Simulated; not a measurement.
Born–Oppenheimer molecular dynamics of BClFH4N (8 atoms, charge 0, multiplicity 1). It starts at the highest image of a converged band, a first-order saddle point between two minima.

Theory: RKS B3LYP-D4/def2-SVP.

```yaml
ensemble: NVE (velocity Verlet)
time_step: 0.5 fs
steps_asked: 200
starting_velocities_drawn_for: 100 K
seed: 2441
```

First frame:

```xyz
8
Properties=species:S:1:pos:R:3
B -0.053 -0.422 -0.015
F -0.358 0.315 1.583
H 1.037 -0.019 -0.308
Cl -1.444 0.002 -1.062
N -0.151 -1.752 0.694
H -0.949 -2.335 0.447
H 0.700 -2.307 0.748
H -0.353 -0.761 1.675
```

**Question.** What does the run give?

**Answer.** The run went to its last step.

```yaml
steps_done: 200
time_covered: 100 fs
mean_temperature_over_the_second_half: 463 K
spread_of_the_potential_energy_over_the_second_half: 7.8 meV per atom
mean_potential_energy_of_the_second_half_above_the_start: -35.1 meV per atom
```

The conserved energy stayed within 0.069 meV per atom of its start (net change 0.0046 meV per atom), so the integration is sound. The kinetic energy rose, since the run started high on the potential surface and went downhill. It ends in pieces (BClH3N + FH), so much of that is their flight and rotation, not heat. A run of 0.1 ps of so small a system gives no equilibrium averages. The orbitals stay closed-shell, which can raise the energy where a bond breaks towards radicals; this wasn't checked here.

**Question.** What happens to the structure?

**Answer.** Between its relaxed ends the band would form F2–H8 and break B1–F2, N5–H8. These pairs go: F2–H8 1.08 → 0.93 Å, B1–F2 1.79 → 4.02 Å, N5–H8 1.41 → 2.87 Å. In the last frame they stand as after the step (other bonds may differ from the relaxed reactants and products). It ends as BClH3N + FH. Pairs count as bonded within 1.25 times the sum of covalent radii (0.12 Å more for H–H). The details hang on the random start.

**Question.** How do temperature and energy run in time?

**Answer.** 
```json
{"time (fs)": "0", "T (K)": "100", "potential energy less start (eV)": "0.000", "conserved less start (meV/atom)": "0.00"}
{"time (fs)": "5", "T (K)": "94", "potential energy less start (eV)": "0.005", "conserved less start (meV/atom)": "0.02"}
{"time (fs)": "10", "T (K)": "120", "potential energy less start (eV)": "-0.015", "conserved less start (meV/atom)": "0.02"}
{"time (fs)": "15", "T (K)": "174", "potential energy less start (eV)": "-0.057", "conserved less start (meV/atom)": "0.03"}
{"time (fs)": "20", "T (K)": "251", "potential energy less start (eV)": "-0.117", "conserved less start (meV/atom)": "0.02"}
{"time (fs)": "25", "T (K)": "325", "potential energy less start (eV)": "-0.174", "conserved less start (meV/atom)": "0.04"}
{"time (fs)": "30", "T (K)": "417", "potential energy less start (eV)": "-0.245", "conserved less start (meV/atom)": "0.06"}
{"time (fs)": "35", "T (K)": "490", "potential energy less start (eV)": "-0.302", "conserved less start (meV/atom)": "0.06"}
{"time (fs)": "40", "T (K)": "561", "potential energy less start (eV)": "-0.357", "conserved less start (meV/atom)": "0.05"}
{"time (fs)": "45", "T (K)": "590", "potential energy less start (eV)": "-0.380", "conserved less start (meV/atom)": "0.02"}
{"time (fs)": "50", "T (K)": "599", "potential energy less start (eV)": "-0.387", "conserved less start (meV/atom)": "-0.01"}
{"time (fs)": "55", "T (K)": "572", "potential energy less start (eV)": "-0.366", "conserved less start (meV/atom)": "-0.01"}
{"time (fs)": "60", "T (K)": "545", "potential energy less start (eV)": "-0.345", "conserved less start (meV/atom)": "0.02"}
{"time (fs)": "65", "T (K)": "524", "potential energy less start (eV)": "-0.329", "conserved less start (meV/atom)": "0.03"}
{"time (fs)": "70", "T (K)": "510", "potential energy less start (eV)": "-0.318", "conserved less start (meV/atom)": "0.00"}
{"time (fs)": "75", "T (K)": "488", "potential energy less start (eV)": "-0.301", "conserved less start (meV/atom)": "-0.04"}
{"time (fs)": "80", "T (K)": "438", "potential energy less start (eV)": "-0.262", "conserved less start (meV/atom)": "-0.02"}
{"time (fs)": "85", "T (K)": "392", "potential energy less start (eV)": "-0.226", "conserved less start (meV/atom)": "0.03"}
{"time (fs)": "90", "T (K)": "357", "potential energy less start (eV)": "-0.199", "conserved less start (meV/atom)": "0.06"}
{"time (fs)": "95", "T (K)": "356", "potential energy less start (eV)": "-0.198", "conserved less start (meV/atom)": "0.03"}
{"time (fs)": "100", "T (K)": "340", "potential energy less start (eV)": "-0.186", "conserved less start (meV/atom)": "0.00"}
```

Run time: 7.3 min on 1 thread of Arm Neoverse V2 (shared host), peak memory 0.15 GiB.
